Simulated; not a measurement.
`N[SiH2]C(O)Cl`. Total charge 0; spin multiplicity 1.

```json
{"atom": "N1", "x (Å)": "0.554", "y (Å)": "1.252", "z (Å)": "-0.686"}
{"atom": "Si2", "x (Å)": "-0.798", "y (Å)": "0.510", "z (Å)": "0.088"}
{"atom": "C3", "x (Å)": "-0.111", "y (Å)": "-1.210", "z (Å)": "0.499"}
{"atom": "O4", "x (Å)": "1.148", "y (Å)": "-1.127", "z (Å)": "1.037"}
{"atom": "Cl5", "x (Å)": "-0.089", "y (Å)": "-2.082", "z (Å)": "-1.134"}
{"atom": "H6", "x (Å)": "0.782", "y (Å)": "0.986", "z (Å)": "-1.632"}
{"atom": "H7", "x (Å)": "0.731", "y (Å)": "2.232", "z (Å)": "-0.536"}
{"atom": "H8", "x (Å)": "-1.045", "y (Å)": "1.286", "z (Å)": "1.332"}
{"atom": "H9", "x (Å)": "-2.047", "y (Å)": "0.391", "z (Å)": "-0.705"}
{"atom": "H10", "x (Å)": "-0.718", "y (Å)": "-1.856", "z (Å)": "1.130"}
{"atom": "H11", "x (Å)": "1.594", "y (Å)": "-0.382", "z (Å)": "0.606"}
```

Q: List the harmonic frequencies (cm⁻¹, unscaled) at PBE0-D4/def2-TZVP. (An estimate is asked.)

A: the program gave: 81, 150, 199, 287, 345, 445, 496, 573, 595, 633, 684, 723, 820, 880, 928, 953, 1105, 1197, 1253, 1446, 1578, 2225, 2234, 3140, 3594, 3690, 3700.

Q: Is this a minimum?

A: Yes, all 27 modes are real.

Q: Give the ideal-gas thermochemistry at 298.15 K and 1 bar (rigid rotor, harmonic oscillator; point group C1, symmetry number 1).

A: Zero-point energy 203.1 kJ/mol; H(298) − E = 224.2 kJ/mol; entropy 347.1 J/(mol·K), of which translation 167.7, rotation 114.4, vibration 65.0; G(298) − E = 120.7 kJ/mol. Modes under 100 cm⁻¹ are hindered rotations or soft bends, so the harmonic entropy is rough.

Wall-clock times of runs on this molecule (11 atoms): PBE0-D4/def2-TZVP relaxation, 34 s; PBE0-D4/def2-TZVP vibrational analysis, 3 min. They ran on 4 threads of Arm Neoverse V2. The hosts were shared, and the program was a development build.
